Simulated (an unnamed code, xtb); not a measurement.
One start relaxed at several levels (xtb for GFN2-xTB, else the unnamed code in def2-TZVP; the unnamed code runs restricted): Ge(CH3)3(OH), start shape: square planar, trans C/C, C/O.

```xyz
15

Ge    -0.0350     0.1966    -0.2561
O     -0.1329     1.5616    -1.5090
H      0.1171     2.4391    -1.1797
C     -1.8915     0.5334     0.2560
H     -2.5546    -0.0769    -0.3572
H     -2.0314     0.2780     1.3063
H     -2.1253     1.5872     0.1046
C      0.0682    -1.2417     1.0641
H     -0.2301    -2.1825     0.6014
H      1.0911    -1.3262     1.4310
H     -0.5988    -1.0196     1.8971
C      1.8216    -0.1402    -0.7682
H      2.4847     0.4701    -0.1550
H      2.0553    -1.1941    -0.6168
H      1.9614     0.1152    -1.8185
```
Charge 0, spin multiplicity 1.

Bonds are judged by distance (1.2 times the sum of covalent radii, 1.32 for bridging hydrogen, 1.5 where pieces are held stiffly; atoms across a flat four-ring of two O, N, S or halogen bridges, and doubly bridged s-block atoms, are not joined).

```json
[
 {"level": "GFN2-xTB", "first stationary point": "minimum", "lowering from it (kcal/mol)": "0.0", "final structure": "same bonds, tetrahedral", "point group": "Cs", "C–Ge bonds (Å)": "1.978 to 1.995", "Ge–O bonds (Å)": "1.771", "C–H bonds (Å)": "1.084 to 1.087", "lowest mode (cm⁻¹)": "73", "rough cost (core-s, shared machine)": "-"},
 {"level": "PBE", "first stationary point": "minimum", "lowering from it (kcal/mol)": "0.0", "final structure": "same bonds, tetrahedral", "point group": "Cs", "C–Ge bonds (Å)": "1.959 to 1.972", "Ge–O bonds (Å)": "1.822", "C–H bonds (Å)": "1.098 to 1.099", "lowest mode (cm⁻¹)": "92", "rough cost (core-s, shared machine)": "700"},
 {"level": "PBE0", "first stationary point": "minimum", "lowering from it (kcal/mol)": "0.0", "final structure": "same bonds, tetrahedral", "point group": "Cs", "C–Ge bonds (Å)": "1.944 to 1.955", "Ge–O bonds (Å)": "1.797", "C–H bonds (Å)": "1.091 to 1.092", "lowest mode (cm⁻¹)": "98", "rough cost (core-s, shared machine)": "1000"}
]
```
